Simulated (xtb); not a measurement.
CHO₃ (SMILES O=C([O-])O), charge -1, singlet, geometry from GFN2-xTB; GFN2-xTB with ALPB(water) in xtb.

Starting point, a job that works:

Input for xtb:
```
$ xtb mol.xyz --gfn 2 --chrg -1 --uhf 0 --alpb water --json

# file mol.xyz
5

O      1.13393356    -0.59547373     0.06006873
C     -0.17204899     0.04624794    -0.01054587
O     -0.11749047     1.27346465     0.03311655
O     -1.10808714    -0.72896887    -0.10125746
H      1.76544629     0.13033604     0.12785263
```

It converges to -15.21715 Eh.

Edit:
```diff
-$ xtb mol.xyz --gfn 2 --chrg -1 --uhf 0 --alpb water --json
+$ xtb mol.xyz --gfn 2 --chrg 0 --uhf 0 --alpb water --json
```

Task: What does the program do after this edit?

Result: The charge was typed as 0. The run ends without an error, but with the wrong result: -14.76126 Eh against -15.21715 Eh for the correct input (286.1 kcal/mol). Signs: gap 6.67 eV in place of 6.51 eV; gradient norm 0.062 Eh/bohr in place of 0.035 Eh/bohr.

Edit:
```diff
-$ xtb mol.xyz --gfn 2 --chrg -1 --uhf 0 --alpb water --json
+$ xtb mol.xyz --gfn 2 --alpb water --json
+# file .CHRG
+0
+
```

Task: What does the program do after this edit?

Result: A .CHRG file left from another job sets the charge, as no --chrg was typed. The run ends without an error, but with the wrong result: -14.76126 Eh against -15.21715 Eh for the correct input (286.1 kcal/mol). Signs: gap 6.67 eV in place of 6.51 eV; gradient norm 0.062 Eh/bohr in place of 0.035 Eh/bohr.

Edit:
```diff
-O     -1.10808714    -0.72896887    -0.10125746
+O    -1.10808714   -0.72896887
```

Task: What does the program do after this edit?

Result: The z coordinate of atom 4 was lost. The program stops before any SCF cycle: `-1- Error: Could not parse coordinates from xyz file`.

Edit:
```diff
-$ xtb mol.xyz --gfn 2 --chrg -1 --uhf 0 --alpb water --json
+$ xtb mol.xyz --gfn 2 --chrg -1 --uhf 0 --alpb water --iterations 3 --json
```

Task: Predict the outcome of the edited job.

Result: --iterations 3 is too few SCF cycles. The run doesn't converge: `-1- scf: Self consistent charge iterator did not converge`.
